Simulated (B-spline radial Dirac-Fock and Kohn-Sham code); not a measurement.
**What relativity does to the binding energies of Ds⁹³⁺**

System: the Ds⁹³⁺ ion, configuration [Ne] 3s2 3p5 (predicted ground configuration).

Both columns are ΔSCF binding energies of the configuration average from a radial B-spline solver: non-relativistic Hartree-Fock with a point nucleus, and Dirac-Fock with a finite nucleus and the Coulomb interaction alone, averaged over the two j levels with weights 2j+1.

| shell | Hartree-Fock (eV) | Dirac-Fock (eV) | shift (eV) | shift (%) |
| --- | --- | --- | --- | --- |
| 1s | 155518.7 | 192809.0 | +37290.32 | +23.98 |
| 2s | 35279.3 | 46399.6 | +11120.23 | +31.52 |
| 3s | 14732.4 | 18168.7 | +3436.30 | +23.32 |
| 3p | 14465.8 | 15984.3 | +1518.57 | +10.50 |

Relativity binds 1s, 2s, 3s, 3p more strongly, among those listed most of all 2s in relative terms.

Values without a named source are computed, but for edge energies of neutral atoms, which are taken from tables.
